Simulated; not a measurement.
```yaml
crystal:
  periodic: [false, false, false]
  atoms:
    - {symbol: B, position_ang: [-1.080906, 0.570244, -1.100606]}
    - {symbol: C, position_ang: [0.133339, 0.316724, -0.230137]}
    - {symbol: C, position_ang: [1.162208, 1.118684, -0.428134]}
    - {symbol: Si, position_ang: [0.219547, -1.029912, 1.053915]}
    - {symbol: O, position_ang: [2.055099, 1.818319, -0.602763]}
    - {symbol: H, position_ang: [-2.045664, -0.124341, -0.967566]}
    - {symbol: H, position_ang: [-1.079590, 1.450165, -1.909910]}
    - {symbol: H, position_ang: [-0.851807, -0.823789, 2.059456]}
    - {symbol: H, position_ang: [1.544111, -0.998439, 1.726696]}
    - {symbol: H, position_ang: [0.026663, -2.348758, 0.402047]}
basis:
  gaussian: {orbitals: pcseg-2, fitting: {mean_field: cc-pVTZ-jkfit}}
total_charge: -1
magnetization: {spin_polarized: true, initial_magnetization: 1}
hamiltonian: {xc: {name: HF}}
correlation: {method: mp2, frozen_orbitals: {B: 9}}
```

```sh
$ dft run in.yaml --threads 2 --pin off --events-out ev --progress --plain --max-ram 4352MiB
```

(1) How does the program answer? (Estimate.)

Results:

(1) The program gave: The program refused the input.
```
Functional definition: HF
Error: "frozen_orbitals" has no count for C
```
